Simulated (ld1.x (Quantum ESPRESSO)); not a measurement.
# Building the TM potential for tellurium (Te) (PBEsol, scalar-relativistic).

ld1.x (Quantum ESPRESSO) 7.5 input, shortened:

```
&input
   title='Te', zed=52., rel=1, dft='PBESOL', iswitch=3,
   config='[Kr] 4d10 5s2 5p4'
 /
 &inputp
   pseudotype=2, tm=.true., lloc=1,
   nlcc=.true.
 /
3
5S  1  0   2.00   0.00  1.50  1.50  0.0
4D  3  2  10.00   0.00  1.60  1.60  0.0
5P  2  1   4.00   0.00  2.20  2.20  0.0
 &test
   configts(1)='4d10 5s2 5p4'
 /
```

All-electron outer shells of the reference configuration (PBEsol, scalar-relativistic, ld1.x):

```json
{"shell": "4s", "level (eV)": "-164.15", "outermost node (bohr)": "0.38", "outermost maximum (bohr)": "0.70"}
{"shell": "4p", "level (eV)": "-114.23", "outermost node (bohr)": "0.38", "outermost maximum (bohr)": "0.74"}
{"shell": "4d", "level (eV)": "-41.59", "outermost node (bohr)": "0.36", "outermost maximum (bohr)": "0.81"}
{"shell": "5s", "level (eV)": "-15.15", "outermost node (bohr)": "0.91", "outermost maximum (bohr)": "1.80"}
{"shell": "5p", "level (eV)": "-5.97", "outermost node (bohr)": "1.00", "outermost maximum (bohr)": "2.17"}
```

Estimate the cutoffs (Ry, on a coarse ladder) from which the occupation-weighted sum of valence levels, in a spherical-Bessel basis at the reference potential, stays within 10 and 1 mRy of its value at 400 Ry.

90 Ry and 160 Ry.

What does a ghost test show?

No extra level below or beside the all-electron valence levels (s, d, p, f tested).

Tests: 4d10 5s2 5p3; 4d10 5s2 5p2; 4d10 5s2 5p1; 4d9 5s2 5p5; 4d10 5s2 5p3.5; 4d10 5s0 5p6; 4d10 5s1 5p5. Which has the largest error in its energy relative to the reference configuration, and how large is it?

4d9 5s2 5p5, with -412 meV (all-electron minus pseudo) on +38.18 eV.

The run behind this needed 2 s of wall time on one thread (processor not recorded).
